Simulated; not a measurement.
Harmonic frequencies (cm⁻¹) at PBE0-D4/def2-TZVP from the program: 69, 97, 206, 434, 488, 679, 694, 704, 827, 835, 917, 962, 977, 1003, 1024, 1242, 1340, 1356, 1467, 1717, 2200, 2229, 2243, 3159, 3167, 3268, 3615.

Each molecule was computed in one conformer, which needn't be the lowest.

Q: Which molecule is it?
A. `CC[Si]N`
B. `C=CN[SiH3]`
C. `C=NC[SiH3]`
D. `C=C[SiH2]N`

A: B.

Wall times of runs on species here: PBE0-D4/def2-TZVP vibrational analysis (4 runs), 86 s to 5.3 min each. They ran on 2 threads of AMD EPYC 7R13 or Arm Neoverse V1 (where recorded), plus one NVIDIA H100 GPU for one of the runs. Some shared hosts and GPUs; development build.
